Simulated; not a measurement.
Polarisabilities and homonuclear dispersion coefficients (atomic units). Method: scalar-relativistic Kohn-Sham, LDA (Slater exchange, Perdew-Wang correlation), spin-polarised, spherical densities, finite nucleus; open shells are filled with parallel spins first (spin-orbit coupling, left out, can overturn this in heavy ions); Fermi nuclear charge, rms radius of each element as measured or else 0.836 A^(1/3) + 0.57 fm; computed with a radial shooting solver on a logarithmic mesh with Libxc functionals. Response by self-consistent Sternheimer equations with the Hartree and adiabatic LDA kernel, the relativistic mass of each level held fixed and spin-orbit coupling left out. For heavy and open-shell atoms this level of theory can miss by tens of per cent. "Uncoupled" leaves out the induced potential. Quadrupole and octupole values are given only where no p, d or f shell is open.

species      configuration  alpha1 (bohr^3)  alpha1, uncoupled  alpha2 (bohr^5)  alpha3 (bohr^7)     C6      C8  recommended alpha1
Db2+     [Rn] 5f14 6d2 7s1            22.90              36.71                -                -  185.3       -                   -
S+            [Ne] 3s2 3p3            10.99              17.57                -                -  54.09       -                   -
Nd3+              [Xe] 4f3            6.992              12.75                -                -  41.50       -                   -
Ar                    [Ar]            12.03              18.00            61.52            693.0  70.68    1905    11.083 +/- 0.007
Ag+              [Kr] 4d10            10.74              16.92            73.00            459.6  64.57    1476                   -
Db       [Rn] 5f14 6d3 7s2            75.78              155.6                -                -  969.8       -            42 +/- 4
Ra                [Rn] 7s2            218.4              377.9             6990           188400   4159  619100           246 +/- 4

Recommended values: Schwerdtfeger and Nagle, table of static dipole polarisabilities (2023 update), measured or computed.

Timing: 7 timed runs behind this needed 0.6 to 3.5 s of wall time each (median 2.1 s), on one thread (processor not recorded).
